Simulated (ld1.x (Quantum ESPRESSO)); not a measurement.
# Building the TM potential for actinium (Ac) (PBEsol, scalar-relativistic).

ld1.x (Quantum ESPRESSO) 7.5 input, shortened:

```
&input
   title='Ac', zed=89., rel=1, dft='PBESOL', iswitch=3,
   config='[Rn] 5f-2 6d2 7s1 7p0'
 /
 &inputp
   pseudotype=2, tm=.true., lloc=1,
   nlcc=.false.
 /
4
6S  1  0   2.00   0.00  2.40  2.40  0.0
6D  3  2   2.00   0.00  2.60  2.60  0.0
5F  4  3  -2.00  -0.15  2.10  2.10  0.0
6P  2  1   6.00   0.00  2.30  2.30  0.0
 &test
   configts(1)='6s2 6p6 6d2 7s1 7p0'
 /
```

Occupied shells without a wave of their own: 7s. They enter only through the test configuration that unscreens the potential.

All-electron outer shells of the reference configuration (PBEsol, scalar-relativistic, ld1.x):

```tsv
shell	level (eV)	outermost node (bohr)	outermost maximum (bohr)
5p	-174.24	0.43	0.75
5d	-79.27	0.45	0.86
6s	-39.83	0.83	1.45
6p	-19.41	0.95	1.75
7s	-3.67	1.91	3.81
6d	-1.86	1.17	2.72
7p	-1.04	2.42	5.40
```

Results:

```json
{
 "Cutoffs needed": "30 Ry and 45 Ry (the cutoffs (Ry, on a coarse ladder) from which the occupation-weighted sum of valence levels, in a spherical-Bessel basis at the reference potential, stays within 10 and 1 mRy of its value at 400 Ry)",
 "Ghost test": "no extra level below or beside the all-electron valence levels (s, d, f, p tested) (spherical-Bessel basis up to 400 Ry, 20 bohr box)",
 "Configuration tests": "2 of 7 tests not solved or not reliable; not counted: 6s2 6p6 6d1 7s1 7p1 (an occupied level unbound or not found, printed error -1.6 eV); 6s2 6p6 6d1 7s0 7p1 (an occupied level unbound or not found, printed error -2.6 eV)"
}
```

The potential misses its own reference levels by up to 0.4 eV.

Generation and tests took about 6.5 s on one core of a shared server CPU.
